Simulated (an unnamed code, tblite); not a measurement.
Cost and result up the ladder for YMe3 (C3H9Y) (13 atoms). The state is a singlet with charge 0. Geometry: PBE-D4/def2-SVP.

Cartesian coordinates in Å:
```
Y 0.531 -0.070 -0.805
C -0.730 -1.987 -0.375
H -1.777 -1.903 -0.747
H -0.794 -2.140 0.728
H -0.309 -2.930 -0.797
C 1.827 0.282 1.104
H 1.261 0.931 1.813
H 2.802 0.794 0.923
H 2.052 -0.664 1.647
C -1.000 1.691 -0.878
H -0.616 2.606 -0.370
H -1.929 1.393 -0.338
H -1.318 1.996 -1.903
```

The unnamed code on 4 threads of Arm Neoverse V1 on a shared host; xTB runs through tblite. Times are rough, summed over both states, and most runs start from the orbitals of an earlier one. PBE0-D4/def2-TZVP serves as the yardstick here, not as an exact answer. The other state is a doublet.

In the def2 sets Y takes a core potential; there is no spin–orbit coupling. The xTB rows come from tblite. HOMO above LUMO, or a gap near zero within one spin, warns that the state may not be the lowest or that an electron is smeared out.

Run but left out: PBE-D4/def2-TZVP (charge +1 doublet: an occupied level 0.07 eV above an empty one).

Raw xTB energies of ions are shifted by several eV.

```csv
level,functions,wall time
GFN1-xTB,39,–
GFN2-xTB,30,–
r2SCAN-D4/def2-TZVP,187,14 s
PBE0-D4/def2-TZVP (with forces),187,15 s
```

Estimate what each level gives for the vertical IE (eV).


| level | vertical IE (eV) | difference from PBE0-D4/def2-TZVP (eV) | remarks |
| --- | --- | --- | --- |
| GFN1-xTB | 12.79 | 4.60 | – |
| GFN2-xTB | 11.90 | 3.71 | – |
| r2SCAN-D4/def2-TZVP | 7.95 | -0.24 | gap within one spin near zero (+1 doublet) |
| PBE0-D4/def2-TZVP (with forces) | 8.19 | 0.00 | – |
